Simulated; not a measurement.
An input meant for Zn₂S⁺ (charge 1, doublet; atoms displaced at random, 0.08 Å in each coordinate).

```yaml
crystal:
  periodic: [false, false, false]
  atoms:
    - {symbol: Zn, position_ang: [1.331997, -0.190654, 1.144342]}
    - {symbol: Zn, position_ang: [-1.929252, 0.127661, -0.380537]}
    - {symbol: S, position_ang: [0.338670, 0.145778, -0.654434]}
basis:
  gaussian: {orbitals: def2-TZVPD}
total_charge: 1
magnetization: {spin_polarized: true, initial_magnetization: 2}
hamiltonian: {xc: {name: PBE0}, dispersion: d3bj}
scf: {lower_state_search: off}
output: {forces: true}
```

```sh
$ dft run in.yaml --threads 4 --pin off --events-out ev --progress --plain --max-ram 3916MiB
```

It prints (some lines left out):

```
Error: a molecule whose nuclei and cores have a total charge of 76 cannot have a net charge of 1 together with 2 unpaired electrons
```

In this input the number of unpaired electrons doesn't fit the electron count. The input was rejected before any iteration.

The calculation behind this (3 atoms in its input) lasted 0.05 s of wall time on 4 threads of Arm Neoverse V1. The host was shared, so the time is rough. The program was a development build.
